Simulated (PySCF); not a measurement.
Compound: 3-methylvaleric acid, C6H12O2.
Numbering: `[CH3:1][CH2:2][C@@H:3]([CH3:4])[CH2:5][C:6](=[O:7])[OH:8]` (hydrogens: H9, H10, H11 on C1; H12, H13 on C2; H14 on C3; H15, H16, H17 on C4; H18, H19 on C5; H20 on O8)

Level of theory: PBE0-D3(BJ)/def2-SVP geometry optimisation, gas phase in PySCF.

(1) What internal coordinates does the optimisation give?

Results:

(1) 
```csv
bond,length (Å),order
C1–C2,1.520,single
C2–C3,1.532,single
C3–C4,1.524,single
C3–C5,1.524,single
C5–C6,1.505,single
C6=O7,1.204,double
C6–O8,1.341,single
"C1–H9, C1–H10, C1–H11",1.101,single
C2–H12,1.102,single
C2–H13,1.106,single
C3–H14,1.105,single
"C4–H15, C4–H16, C4–H17",1.101,single
C5–H18,1.104,single
C5–H19,1.104,single
O8–H20,0.970,single
```

Bonds in one row agree within 0.01 Å and their mean is given. Orders are formal, as drawn. A selection of angles:
```csv
angle,degrees
C1–C2–C3,114.7
C2–C3–C4,112.5
C2–C3–C5,110.8
C4–C3–C5,110.2
C3–C5–C6,114.3
C5–C6–O7,126.1
C5–C6–O8,111.6
O7–C6–O8,122.2
H20–O8–C6,106.3
```

Dihedral angles: C1–C2–C3–C4 64° (synclinal); C2–C3–C5–C6 71° (synclinal); C3–C5–C6–O7 8° (synperiplanar); H20–O8–C6–C5 -179° (antiperiplanar).

The 5 C–C bonds span 1.505 Å (C5–C6, drawn single) to 1.532 Å (C2–C3, drawn single), a spread of 0.027 Å. The 2 C–O bonds span 1.204 Å (C6=O7, drawn double) to 1.341 Å (C6–O8, drawn single), a spread of 0.137 Å. Of the pairs four or more bonds apart, C6···H12 is among the closest relative to their van der Waals radii: 2.72 Å, 94 % of the sum of Bondi's values.

Point group: C1 (no symmetry element, even within 0.4 Å). No PBE0-D3(BJ)/def2-SVP frequencies stand behind this structure, so it isn't proved a minimum. One conformer, not necessarily the lowest (C1–C2–C3–C4 64°, C2–C3–C5–C6 71°, C3–C5–C6–O7 8°, C5–C6–O8–H -179°).

The PBE0-D3(BJ)/def2-SVP geometry optimisation behind this (20 atoms in its input) took 84 s of wall time on one thread of Arm Neoverse V1, with a peak memory of 0.79 GiB. The host was shared with other jobs, which can slow a run.
